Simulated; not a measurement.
An input meant for Cu(CO)I (CuCIO) (charge 0, singlet; atoms displaced at random, 0.03 Å in each coordinate).

```yaml
crystal:
  periodic: [false, false, false]
  atoms:
    - {symbol: Cu, position_ang: [-0.017726, -0.020449, -0.635473]}
    - {symbol: C, position_ang: [-0.048822, -0.003467, 1.260453]}
    - {symbol: O, position_ang: [0.002733, 0.039102, 2.333439]}
    - {symbol: I, position_ang: [0.034951, 0.011283, -2.977956]}
basis:
  gaussian: {orbitals: def2-mTZVPP, final_grid: {core_spheres: 1, valence_spheres: 1, degree: 5}}
hamiltonian: {xc: {name: wB97M-V}}
scf: {omitted_lower_state_checks: [starts]}
output: {forces: true}
```

```sh
$ dft run in.yaml --threads 4 --pin off --events-out ev --progress --plain --max-ram 3916MiB
```

It prints (some lines left out):

```
Functional definition: wB97M-V
  name "wB97M-V"
  cite "Mardirossian & Head-Gordon, J. Chem. Phys. 144, 214110 (2016) doi:10.1063/1.4952647"
  cite "Becke, J. Chem. Phys. 107, 8554 (1997) doi:10.1063/1.475007"
  cite "Vydrov & Van Voorhis, J. Chem. Phys. 133, 244103 (2010) doi:10.1063/1.3521275"
  # Of w^i u^j: cxij and so on, Table III.
  parameter omega = 0.3/bohr
  parameter cx = 0.15
  parameter cx01 = 1.007
  parameter cx10 = 0.259
  parameter css00 = 0.443
  parameter css04 = -1.437
  parameter css10 = -4.535
  parameter css20 = -3.390
  parameter css43 = 4.278
  parameter cos00 = 1.000
  parameter cos10 = 1.358
  parameter cos20 = 2.924
  parameter cos21 = -8.812
  parameter cos60 = -1.390
  parameter cos61 = 9.142
  parameter b = 6.0
  parameter c = 0.01
  gx(w, u) = 1 - cx + cx01*u + cx10*w
  gss(w, u) = css00 + css04*u^4 + css10*w + css20*w^2 + css43*w^4*u^3
  gos(w, u) = cos00 + cos10*w + (cos20 + cos21*u)*w^2 + (cos60 + cos61*u)*w^6
  exchange = spin_sum(e_x_unif_sr(omega)*gx(b97_w, b97_u_x)) + cx*exact_x_sr(omega) + exact_x_lr(omega)
  correlation = spin_sum(e_c_pw_mod_same_spin*gss(b97_w, b97_u_same))
      + integral(e_c_pw_mod_opposite_spin*gos(b97_w_opposite, b97_u_opposite)) + vv10(b, c)
these checks for a lower state are left out or cut short: starts
1093 factors; integrals over basis functions are off by at most 6.8e-4 eV
231 factors; integrals over basis functions are off by at most 5.8e-5 eV
mean field evaluation 1: about -55818.6307 eV, gradient 6.0e1 eV
mean field evaluation 2: about -55796.6758 eV, gradient 1.9e2 eV
mean field evaluation 4: about -55822.7469 eV, gradient 8.0e0 eV
mean field evaluation 8: about -55833.2129 eV, gradient 1.3e2 eV
mean field evaluation 16: about -55837.6469 eV, gradient 2.7e-3 eV
mean field -55837.64691571 eV, -2051.9956760359 hartree, gradient 7.0e-5 eV, S^2 0.000000; 0 other end points of the search recorded, 0 dependent functions left out
the calculation of the forces begins
reference -55837.64699279 eV, -2051.9956788686 hartree; 34, 34 occupied and 78, 78 virtual orbitals, 1093 factors
Total energy: -55837.64699279 eV, -2051.9956788686 hartree
Atom 0 at    -0.017726    -0.020449    -0.635473 Å, force    -0.085863    -0.340069    -8.805967 eV/Å
Atom 1 at    -0.048822    -0.003467     1.260453 Å, force    -0.134182     0.148907    15.949124 eV/Å
Atom 2 at     0.002733     0.039102     2.333439 Å, force     0.023730     0.002339    -7.089864 eV/Å
Atom 3 at     0.034951     0.011283    -2.977956 Å, force     0.196315     0.188823    -0.053293 eV/Å
Dipole moment:    -0.027426    -0.011621     1.201036 e Å
Checks for a lower state left out: starts
```

In this input the integration grid is far too coarse. The calculation finished and met its thresholds. The result belongs to that input, not to the species as meant.

In the def2 sets I takes a core potential; there is no spin–orbit coupling.

Timing: the calculation behind this (4 atoms in its input) took 3.5 s of wall time on 4 threads of AMD EPYC 7B13. The host was shared, and the program was a development build.
